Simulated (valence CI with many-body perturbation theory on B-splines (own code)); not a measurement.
Fm³⁵⁺: key properties

Method: relativistic CI+MBPT: five valence electrons over a frozen Dirac-Fock core [Kr] 4d10 4f14, radial functions for each j: 11 s, 11 p, 10 d, 8 f, 5 g, 2 h, with the one-electron correlation potential Σ1 (screened to all orders), the two-electron term Σ2, the three-electron term Σ3, Breit, model QED; selected single and double excitations, second order for the rest, scaled by the run's own slope (own B-spline code, finite nucleus).

The last digits are not significant, and no measured levels were compared; by estimate large intervals hold to a few tenths of a per cent, small ones and those within an open d or f shell to about a per cent. Among the levels kept, up to 260 cm⁻¹ of a level comes from second order outside the variational space, and about a tenth of that is noise between levels of different J, which matters for small intervals. The list stops below the first excitations out of the core.

Levels are named by their leading jj configuration (3d3/2^4 stands for four electrons in 3d with j = 3/2), which in mixed levels can hold well under half, so a name can repeat and another be missing.

Rates and lifetimes use the calculated energies. Strong lines usually hold to 10 to 20 %, long lifetimes can be off by a factor of two.

Q: What is the ground level?

A: (5s^2 5p1/2^2 5p3/2) J=3/2, composition 48 % 5s2.5p3 2P° + 27 % 5s2.5p3 2D° + 24 % 5s2.5p3 4S°, g = 1.348.

Q: Name the longest-lived excited levels whose lifetime is computed, and their main decay.

A: (5s^2 5p1/2 5p3/2^2) J=5/2 at 982270 cm⁻¹ lives 178 ns, mostly by E2 to (5s^2 5p1/2^2 5p3/2) J=3/2; (5s^2 5p1/2 5p3/2^2) J=1/2 at 1022300 cm⁻¹ lives 89.7 ns, mostly by M1 to (5s^2 5p1/2^2 5p3/2) J=3/2; (5s^2 5p1/2 5p3/2^2) J=3/2 at 951770 cm⁻¹ lives 63.8 ns, mostly by M1 to (5s^2 5p1/2^2 5p3/2) J=3/2.

Q: What is the ionisation energy?

A: 1225 eV; NIST lists 1230 ± 60 eV (theoretical).

Q: How well does LS coupling describe the low levels?

A: Among the lowest 9 levels the leading LS term, summed over configurations, holds 62 % on average. For single configurations the figures are 61 % in LS and 98 % in jj coupling. Terms mix most in the J = 5/2 level at 1260500 cm⁻¹, where the leading one holds 34 %.

Q: Among levels below 1970000 cm⁻¹, which E1 lines absorb most strongly from the ground level?

A: to (5s 5p1/2^2 5p3/2^2) J=3/2 at 5.789 nm, f = 0.527; to (5s^2 5p1/2^2 5d5/2) J=5/2 at 7.933 nm, f = 0.523; to (5s 5p1/2^2 5p3/2^2) J=5/2 at 6.118 nm, f = 0.209.

Timing: the run behind this needed 2.9 min of wall time on one thread of Intel Xeon Platinum 8259CL (Skylake/Cascade Lake). The host was shared with other jobs.
